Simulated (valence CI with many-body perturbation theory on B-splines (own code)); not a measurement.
E1 line list for Bh V

Computed by configuration interaction combined with many-body perturbation theory (CI+MBPT): three valence electrons over a frozen Dirac-Fock core [Rn] 5f14, radial functions for each j: 7 s, 7 p, 8 d, 6 f, 4 g, 1 h, with the one-electron correlation potential Σ1 (screened to all orders), the two-electron term Σ2, the three-electron term Σ3, Breit, model QED; selected single and double excitations, second order for the rest, scaled by the run's own slope (own B-spline code, finite nucleus).

No measured levels were compared; by estimate terms of the open shell hold to 2 to 4 % of their energy, and close levels can change places; different configurations can be misplaced against each other by 1,000 to 8,000 cm⁻¹. The list stops below the first excitations out of the core.

Lines 101 to 150 of 600 in falling wavelength, among levels below 26.652 eV, chosen from the strongest by gf and those to the six lowest levels. Wavelengths and rates use the calculated energies, so an error of 2000 cm⁻¹ moves a line at 1228 Å by 2.5 % and its rate by three times that or more. Electric multipoles are in the length gauge, E1 and E2 with the static RPA response of the core. Weak lines are less certain than strong ones. Lines between different terms over intervals too small for the method are left out, as are lines whose strength nearly cancels. Where a level lies close to another of its J and parity, the split of strength between their lines is uncertain. The highest levels of a list are the least certain.

Levels are named by their leading jj configuration (3d3/2^4 stands for four electrons in 3d with j = 3/2), which in mixed levels can hold well under half, so a name can repeat and another be missing. Letters in brackets count levels of one name in rising energy.

| λ vac (Å) | Upper | Lower | A (s⁻¹) | S (a.u.) |
| --- | --- | --- | --- | --- |
| 1228 | (6d5/2 7s 7p1/2) J=7/2 | (6d5/2^2 7s) J=5/2 [a] | 1.20e+08 | 8.75e-01 |
| 1227 | (6d3/2 6d5/2 7p1/2) J=7/2 [a] | (6d3/2^2 7s) J=5/2 | 1.27e+08 | 9.24e-01 |
| 1227 | (6d3/2^2 7d5/2) J=5/2 | (6d3/2^2 7p3/2) J=3/2 [a] | 1.32e+09 | 7.23e+00 |
| 1226 | (6d5/2 7s 7p1/2) J=5/2 [b] | (6d5/2^2 7s) J=7/2 | 1.20e+08 | 6.54e-01 |
| 1225 | (6d3/2^2 7d5/2) J=3/2 | (6d3/2^2 7p3/2) J=3/2 [a] | 1.02e+09 | 3.71e+00 |
| 1221 | (6d3/2^2 8s) J=3/2 | (6d3/2 7s 7p1/2) J=1/2 | 1.66e+08 | 5.95e-01 |
| 1200 | (7s^2 7p1/2) J=1/2 | (6d5/2^2 7s) J=1/2 | 2.73e+08 | 4.66e-01 |
| 1191 | (6d3/2^2 7d5/2) J=9/2 | (6d5/2^2 7p1/2) J=7/2 | 1.00e+08 | 8.37e-01 |
| 1189 | (6d3/2 7s 7p1/2) J=5/2 | (6d3/2 6d5/2^2) J=5/2 | 6.59e+07 | 3.28e-01 |
| 1185 | (6d3/2 7p1/2^2) J=3/2 | (6d3/2 6d5/2 7p1/2) J=5/2 [b] | 3.35e+08 | 1.10e+00 |
| 1179 | (6d3/2 7s 7p1/2) J=1/2 | (6d3/2^2 7s) J=1/2 | 3.68e+08 | 5.96e-01 |
| 1174 | (6d3/2^2 7p1/2) J=1/2 | (6d3/2^2 6d5/2) J=1/2 | 7.77e+07 | 1.24e-01 |
| 1172 | (6d5/2^2 7p1/2) J=3/2 | (6d3/2 6d5/2 7s) J=5/2 [b] | 5.43e+08 | 1.72e+00 |
| 1164 | (6d3/2 6d5/2 7p1/2) J=7/2 [b] | (6d3/2^2 6d5/2) J=5/2 [b] | 2.01e+08 | 1.25e+00 |
| 1159 | (6d3/2^2 7d5/2) J=5/2 | (6d3/2 7s 7p1/2) J=3/2 [b] | 1.55e+08 | 7.17e-01 |
| 1159 | (6d3/2^2 7p1/2) J=5/2 | (6d3/2^3) J=3/2 | 2.89e+08 | 1.33e+00 |
| 1159 | (6d3/2 6d5/2 7p3/2) J=9/2 [b] | (6d5/2^2 7s) J=7/2 | 8.42e+07 | 6.47e-01 |
| 1158 | (6d3/2^2 7d5/2) J=3/2 | (6d3/2 7s 7p1/2) J=3/2 [b] | 1.26e+08 | 3.85e-01 |
| 1157 | (6d3/2 6d5/2 7p1/2) J=7/2 [a] | (6d3/2^2 6d5/2) J=9/2 | 1.96e+08 | 1.20e+00 |
| 1148 | (6d3/2 6d5/2 7p1/2) J=3/2 [b] | (6d3/2^2 6d5/2) J=5/2 [b] | 3.17e+08 | 9.48e-01 |
| 1146 | (6d5/2^2 7p1/2) J=7/2 | (6d3/2 6d5/2^2) J=7/2 [b] | 1.07e+08 | 6.36e-01 |
| 1143 | (6d5/2^2 7p3/2) J=1/2 | (6d5/2^2 7s) J=1/2 | 4.86e+08 | 7.16e-01 |
| 1141 | (6d3/2^2 7p1/2) J=1/2 | (6d3/2^2 6d5/2) J=3/2 | 5.86e+07 | 8.60e-02 |
| 1141 | (6d3/2 7s 7p1/2) J=3/2 [b] | (6d3/2^2 7s) J=1/2 | 1.33e+08 | 3.91e-01 |
| 1133 | (6d3/2 6d5/2 7p1/2) J=7/2 [a] | (6d3/2^2 6d5/2) J=7/2 | 1.40e+08 | 8.04e-01 |
| 1127 | (7s^2 7p1/2) J=1/2 | (6d5/2^2 7s) J=3/2 | 2.06e+08 | 2.92e-01 |
| 1125 | (6d3/2^2 7d5/2) J=1/2 | (6d3/2 7s 7p1/2) J=1/2 | 4.97e+08 | 6.99e-01 |
| 1123 | (6d3/2 6d5/2 7p1/2) J=5/2 [a] | (6d3/2^2 6d5/2) J=7/2 | 1.27e+07 | 5.30e-02 |
| 1122 | (6d3/2^2 7d5/2) J=3/2 | (6d3/2 7s 7p1/2) J=1/2 | 2.54e+08 | 7.09e-01 |
| 1119 | (6d3/2^2 7d5/2) J=5/2 | (6d3/2 7s 7p1/2) J=5/2 | 1.47e+08 | 6.11e-01 |
| 1115 | (6d3/2 6d5/2 7p3/2) J=5/2 [a] | (6d3/2 6d5/2 7s) J=7/2 [b] | 6.88e+07 | 2.82e-01 |
| 1113 | (6d3/2 6d5/2 7p3/2) J=7/2 [a] | (6d3/2 6d5/2 7s) J=7/2 [b] | 7.57e+07 | 4.11e-01 |
| 1111 | (6d3/2^2 7d5/2) J=7/2 | (6d3/2 7s 7p1/2) J=5/2 | 1.35e+08 | 7.28e-01 |
| 1107 | (6d5/2^2 7p1/2) J=5/2 | (6d3/2 6d5/2^2) J=7/2 [b] | 3.77e+08 | 1.52e+00 |
| 1107 | (6d5/2 7s 7p1/2) J=5/2 [a] | (6d3/2 6d5/2 7s) J=5/2 [b] | 1.74e+08 | 6.99e-01 |
| 1103 | (6d5/2^2 7p1/2) J=7/2 | (6d3/2 6d5/2^2) J=5/2 | 3.45e+08 | 1.83e+00 |
| 1102 | (6d5/2^2 7p3/2) J=3/2 [a] | (6d5/2^2 7s) J=3/2 | 5.67e+08 | 1.50e+00 |
| 1099 | (6d3/2 6d5/2 7p1/2) J=5/2 [a] | (6d3/2^2 6d5/2) J=3/2 | 4.68e+08 | 1.84e+00 |
| 1097 | (6d5/2 7s 7p1/2) J=5/2 [a] | (6d3/2 6d5/2 7s) J=3/2 [b] | 1.07e+08 | 4.18e-01 |
| 1088 | (6d5/2^2 7p1/2) J=9/2 | (6d3/2 6d5/2^2) J=11/2 | 5.02e+08 | 3.19e+00 |
| 1080 | (6d3/2 7s 7p1/2) J=5/2 | (6d3/2^2 6d5/2) J=5/2 [b] | 1.07e+08 | 3.98e-01 |
| 1077 | (6d3/2 6d5/2 7p3/2) J=9/2 [b] | (6d5/2^2 7s) J=9/2 | 2.17e+08 | 1.34e+00 |
| 1076 | (6d3/2 6d5/2 7p1/2) J=3/2 [a] | (6d3/2^2 6d5/2) J=1/2 | 6.04e+08 | 1.49e+00 |
| 1076 | (6d3/2 6d5/2 7p1/2) J=7/2 [b] | (6d3/2^2 7s) J=5/2 | 1.61e+08 | 7.90e-01 |
| 1076 | (6d5/2^2 7p3/2) J=1/2 | (6d5/2^2 7s) J=3/2 | 3.12e+08 | 3.83e-01 |
| 1075 | (6d3/2 6d5/2 7p3/2) J=3/2 [d] | (6d3/2 6d5/2 7s) J=1/2 | 1.00e+09 | 2.46e+00 |
| 1073 | (6d5/2^2 7p3/2) J=5/2 [b] | (6d5/2^2 7s) J=3/2 | 1.47e+08 | 5.37e-01 |
| 1071 | (6d3/2 6d5/2 7p3/2) J=1/2 [b] | (6d3/2 6d5/2 7s) J=1/2 | 5.33e+08 | 6.47e-01 |
| 1070 | (6d3/2 6d5/2 7p3/2) J=7/2 [c] | (6d5/2^2 7s) J=9/2 | 7.95e+07 | 3.85e-01 |
| 1069 | (6d3/2 6d5/2 7p3/2) J=7/2 [b] | (6d3/2 6d5/2 7s) J=7/2 [b] | 9.17e+07 | 4.42e-01 |

Run time: the run behind this needed 1.8 min on one thread of Intel Xeon at 2.3 GHz. The host was shared with other jobs.
